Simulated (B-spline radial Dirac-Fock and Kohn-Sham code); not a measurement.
**Am⁴²⁺: eigenvalues, ΔSCF and the reference**

System: the Am⁴²⁺ ion, 1s2 2s2 2p6 3s2 3p6 3d10 4s2 4p6 4d10 4f7.

The density-functional columns are spherical, spin-unpolarised Dirac-Kohn-Sham results without Breit or QED terms: −ε is minus the orbital energy of the initial state and ΔSCF the difference of two total energies. The reference in the last column comes from ΔSCF Dirac-Fock with Breit, self-energy and vacuum polarisation, finite nucleus, configuration average. All numbers are from a radial B-spline solver, in eV; a selection of levels is shown. The Kohn-Sham columns are given as differences from the reference. For the 1s level of heavy atoms much of the gap between ΔSCF and the reference is the Breit and QED part, -824.7 eV here; for other levels the error of the functional can be larger.

| level | LDA −ε − DF | LDA ΔSCF − DF | Dirac-Fock |
| --- | --- | --- | --- |
| K | -13.2 | +825.1 | 126713.9 |
| L1 | -208.4 | -26.2 | 25543.2 |
| L2 | -128.9 | +103.7 | 24683.0 |
| L3 | -178.1 | +4.2 | 20239.9 |
| M1 | -136.5 | -66.3 | 7834.9 |
| M2 | -110.1 | -35.2 | 7447.8 |
| M3 | -111.3 | -45.3 | 6396.3 |
| M4 | -86.5 | -10.1 | 5797.0 |
| M5 | -89.8 | -16.2 | 5589.9 |
| N1 | -74.8 | -37.3 | 3187.4 |
| N2 | -62.3 | -24.4 | 3010.0 |
| N3 | -62.1 | -27.4 | 2701.7 |
| N4 | -43.2 | -7.6 | 2421.2 |
| N5 | -43.8 | -9.0 | 2362.5 |
| N6,7 | -35.5 | +2.0 | 2013.6 |

Values without a named source are computed, but for edge energies of neutral atoms, which are taken from tables.
